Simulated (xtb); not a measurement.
xtb input:

```bash
xtb mol.xyz --gfn 1 --sp --chrg 1 --uhf 1
```
mol.xyz:
```
2

Au    -0.00000000    -0.00000000    -0.39734904
Cl     0.00000000     0.00000000     1.84650434
```

### Question
Predict the final energy.

### Answer
-7.63050 Eh (GFN1-xTB).
